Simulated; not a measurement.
Values are calculated unless marked as measured or tabulated.
Species: the nobelium ion No80+. Configuration: [Ar] 3d4 (the NIST ground configuration). Code: a radial shooting solver on a logarithmic mesh with Libxc functionals. Model: non-relativistic Kohn-Sham, PBE, spin-polarised, spherical densities, point nucleus; open shells are filled with parallel spins first (spin-orbit coupling, left out, can overturn this in heavy ions); relativity is left out, which matters for an element this heavy.

Unscreened Slater integrals over Kohn-Sham orbitals (hartree). They are taken over the spin-up orbitals.

integral,value
"F0(3d,3d)",7.7323
"F2(3d,3d)",4.0358
"F4(3d,3d)",2.6203
"F0(3d,3p)",7.0019
"F2(3d,3p)",3.3277
"G1(3d,3p)",3.3397
"G3(3d,3p)",2.2928
"F0(3d,3s)",6.7302
"G2(3d,3s)",2.3246
"F0(3d,2p)",9.6798
"F2(3d,2p)",3.1604
"G1(3d,2p)",3.0668
"G3(3d,2p)",1.7796
"F0(3p,3p)",6.5826
"F2(3p,3p)",3.3125
"F0(3p,3s)",6.3592
"G1(3p,3s)",4.0155
"F0(3p,2p)",8.6627
"F2(3p,2p)",2.2734
"G0(3p,2p)",0.88125
"G2(3p,2p)",0.98871
"F0(3s,3s)",6.1809
"F0(3s,2p)",8.0981
"G1(3s,2p)",0.84658
"F0(2p,2p)",17.596
"F2(2p,2p)",8.4606

Derived for the open shells (J is the average intra-shell exchange parameter used in DFT+U). 3d: Racah B = F2/49 - 5 F4/441 = 0.05265 hartree, C = 35 F4/441 = 0.2080 hartree, C/B = 3.95, F4/F2 = 0.649, J = (F2 + F4)/14 = 0.4754 hartree.

Cost: the calculation behind this took 0.09 s (wall time) on one thread (processor not recorded).
